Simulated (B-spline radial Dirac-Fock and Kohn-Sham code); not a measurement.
# Cm⁶⁺: non-radiative channels of the L1 vacancy

System: Cm⁶⁺, configuration [Rn] 5f4, inside a Watson sphere of charge -6 and radius 3 Å (a model of the Madelung potential; inside it an electron's potential energy is raised by 28.8 eV).

The run's input, task.json:

```json
{"items": [{
  "Z": 96,
  "q": 6,
  "cfg": [[1, 0, 2], [2, 0, 2], [2, 1, 6], [3, 0, 2], [3, 1, 6], [3, 2, 10], [4, 0, 2], [4, 1, 6], [4, 2, 10], [4, 3, 14], [5, 0, 2], [5, 1, 6], [5, 2, 10], [5, 3, 4], [6, 0, 2], [6, 1, 6]],
  "A": 247,
  "rrms": 5.8153,
  "watson": [-6, 3.0],
  "do": ["binding", "quiet", "decay"],
  "holes": ["K", "L1", "L2", "L3", "M1", "M2", "M3", "M4", "M5", "N1", "N2", "N3", "N4", "N5", "N6", "N7"]
}]}
```

Run with: `python xray_run.py task.json out`

These are calculated numbers from an atomic code on a B-spline grid; the model is independent-particle rates on relativistic LDA orbitals of the hole state (multipoles up to L = 3, Coulomb Auger matrix elements, transition energies from Dirac-Fock). Kinetic energies are configuration averages from the vacuum level; the two-hole energies are estimated from single-hole states.

```tsv
transition	kinetic energy (eV)	width (meV)	share (%)
L1-L2N6	274.1	198	1.4
L1-L2N7	289.1	266	1.9
L1-L2O1	392.2	89.9	0.7
L1-L3M3	518.9	432	3.1
L1-L3M4	1116.0	3410	24.7
L1-L3M5	1343.7	4090	29.6
L1-L3N1	3740.1	252	1.8
L1-L3N2	3920.2	101	0.7
L1-L3N3	4224.4	117	0.8
L1-L3N4	4511.3	544	3.9
L1-L3N5	4568.3	636	4.6
L1-L3N6	4955.5	342	2.5
L1-L3N7	4970.5	406	2.9
L1-L3O4	5343.4	111	0.8
L1-L3O5	5355.6	128	0.9
L1-M1M1	11664.9	85.6	0.6
L1-M1M2	12078.3	181	1.3
L1-M1M3	13186.4	251	1.8
L1-M1M4	13787.3	182	1.3
L1-M1M5	14004.6	212	1.5
L1-M2M5	14396.1	91.5	0.7
L1-M4M5	16112.3	284	2.1
L1-M5M5	16331.6	72.2	0.5
L1-M1N3	16853.3	66.2	0.5
```

Coster-Kronig rates are the weakest part of this model and often come out 1.5 to 2.5 times too large. The listed channels hold 91 % of the non-radiative rate. Summed by principal shells, of 13.8 eV in all: LLM 57.4 %, LLN 20.7 %, LMM 10.3 %, LLO 4.6 %, LMN 4.6 %, LMO 1.0 %.
